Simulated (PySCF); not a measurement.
## From computed data to an observable: chemical shift, span and skew from a shielding tensor

B(F)2(Cl)(OH2) (BClF2H2O), SMILES FB(F)Cl.O (of its parts, which are bonded in the computed structure), neutral, multiplicity 1. Atoms are numbered in the order given.

```xyz
7

B      0.2761     0.2178     0.0000
F      0.8043     0.7047     1.1453
F      0.8043     0.7047    -1.1453
Cl    -0.1870    -1.5229     0.0000
O     -1.2716     1.0957     0.0000
H     -1.2527     1.6751    -0.7803
H     -1.2527     1.6751     0.7803
```
Charge 0, spin multiplicity 1.

Geometry: B3LYP-D3(BJ)/def2-SVP.

GIAO shieldings from PySCF with PBE0/pcSseg-1, non-relativistic, no solvent. The symmetric part of the tensor of F2 has the principal values 212.5, 323.6, 341.6 ppm. The same nucleus in CFCl3 has σ = 167.2 ppm at this level (PySCF, at its B3LYP-D3(BJ)/def2-TZVP geometry). Without spin–orbit terms, shifts of atoms bonded to Cl or Br come out too high.

### Question
Work out the isotropic shielding, the ¹⁹F shift against CFCl3, the span and the skew.

### Answer

σ(iso) = (σ11 + σ22 + σ33)/3 = 292.6 ppm. δ = σ(ref) − σ(iso) = 167.2 − (292.6) = -125.4 ppm.
Span Ω = σ33 − σ11 = 129.1 ppm. Skew κ = 3(σ(iso) − σ22)/Ω = -0.72. Tumbling in solution averages the tensor to δ; in a static solid the shielding alone would spread this spin-1/2 line over Ω.
